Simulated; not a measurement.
C₁₀. Charge 0, multiplicity 1. Geometry PBE-D4/def2-SVP.

| atom | x (Å) | y (Å) | z (Å) |
| --- | --- | --- | --- |
| C1 | -0.871 | -0.520 | -1.929 |
| C2 | 0.060 | 1.529 | 1.556 |
| C3 | -1.244 | 0.634 | -1.446 |
| C4 | 1.211 | -1.506 | 0.560 |
| C5 | 0.804 | 0.480 | 1.781 |
| C6 | -1.312 | 1.633 | -0.607 |
| C7 | -0.714 | 1.804 | 0.540 |
| C8 | 0.774 | -1.956 | -0.586 |
| C9 | 1.347 | -0.687 | 1.567 |
| C10 | -0.055 | -1.412 | -1.435 |

B3LYP takes the VWN-RPA correlation. The restricted singlet is unstable towards broken spin symmetry in Hartree–Fock (as tested in another run); at LDA (SPW92)/def2-TZVP, PBE-D4/def2-TZVP, r2SCAN-D4/def2-TZVP, B3LYP-D4/6-31G and others this wasn't settled. The structure comes from a short search, and lower isomers may exist.

(1) Estimate the orbital energies around the gap (eV) with LDA (SPW92)/def2-TZVP, PBE-D4/def2-TZVP, r2SCAN-D4/def2-TZVP, B3LYP-D4/6-31G, PBE0-D4/def2-TZVP.

Answers

(1) 
```
orbital  LDA (SPW92)/def2-TZVP  PBE-D4/def2-TZVP  r2SCAN-D4/def2-TZVP  B3LYP-D4/6-31G  PBE0-D4/def2-TZVP
HOMO−13                 -16.77            -16.71               -17.57          -18.46             -18.95
HOMO−12                 -14.65            -14.50               -15.14          -16.09             -16.49
HOMO−11                 -14.64            -14.49               -15.14          -16.08             -16.49
HOMO−10                 -13.64            -13.42               -13.96          -14.96             -15.32
 HOMO−9                 -10.93            -10.70               -11.11          -11.70             -12.29
 HOMO−8                 -10.82            -10.60               -11.01          -11.70             -12.20
 HOMO−7                  -9.81             -9.58                -9.94          -10.55             -11.04
 HOMO−6                  -9.80             -9.58                -9.94          -10.55             -11.04
 HOMO−5                  -9.68             -9.46                -9.81          -10.34             -10.89
 HOMO−4                  -9.67             -9.46                -9.81          -10.34             -10.88
 HOMO−3                  -7.12             -6.89                -7.07           -7.35              -7.81
 HOMO−2                  -7.12             -6.89                -7.07           -7.35              -7.81
 HOMO−1                  -6.98             -6.76                -6.95           -7.22              -7.69
   HOMO                  -6.98             -6.76                -6.95           -7.22              -7.69
   LUMO                  -3.36             -3.10                -2.97           -2.17              -2.34
 LUMO+1                  -3.35             -3.10                -2.96           -2.17              -2.34
 LUMO+2                  -3.16             -2.92                -2.83           -1.98              -2.26
 LUMO+3                  -3.16             -2.92                -2.83           -1.98              -2.26
 LUMO+4                  -2.78             -2.67                -2.57           -1.39              -1.56
 LUMO+5                  -2.31             -2.12                -1.93           -0.86              -1.02
```

Cost: 5 timed runs behind this (inputs of 10 atoms) needed 1.6 to 9 s of wall time each (median 4.9 s), on 4 threads of Arm Neoverse V2. For example: B3LYP-D4/6-31G single point, 1.6 s; PBE-D4/def2-TZVP single point, 4.9 s; PBE0-D4/def2-TZVP single point, 9 s; r2SCAN-D4/def2-TZVP single point, 9 s. Launch command: `dft run in.yaml --threads 4 --pin off --events-out ev --progress --plain --max-ram 8704MiB`. The times give a sense of scale, and aren't a controlled comparison. The hosts were shared with other jobs. The program was a development build.
